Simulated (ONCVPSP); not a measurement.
**Building the ONCV potential for dysprosium (PW91, scalar-relativistic).**

ONCVPSP 4.0.1 input, shortened (lines: element, Z, core and valence counts, functional; n l f; lmax; l rc ep ncon nbas qcut; lloc lpopt rc5 dvloc0; l nproj debl; icmod fcfact rcfact), PW91, scalar-relativistic:

```
  Dy 66.00   10    3  -109134      upf
    1    0    2.00
    2    0    2.00
    2    1    6.00
    3    0    2.00
    3    1    6.00
    3    2   10.00
    4    0    2.00
    4    1    6.00
    4    2   10.00
    5    0    2.00
    4    3   10.00
    5    1    6.00
    6    0    2.00
    3
    0    2.55    0.00    4    7    2.50
    1    1.90    0.00    4    7    8.90
    2    2.25    0.11    3    6    4.10
    3    1.00    0.00    4    8   19.40
    4    5    0.95    4.00
    0    2    3.90
    1    1    3.60
    2    2    3.20
    3    2    1.80
    1    0.40    0.00
```

Task: Is a potential produced?

Result: No. ONCVPSP 4.0.1 stopped with "sratom123: lschfb convergence ERROR n,l,iter= 4 3 4": the all-electron bound-state solver failed for one shell.

The ONCVPSP run behind this lasted 0.06 s of wall time on one thread (processor not recorded).
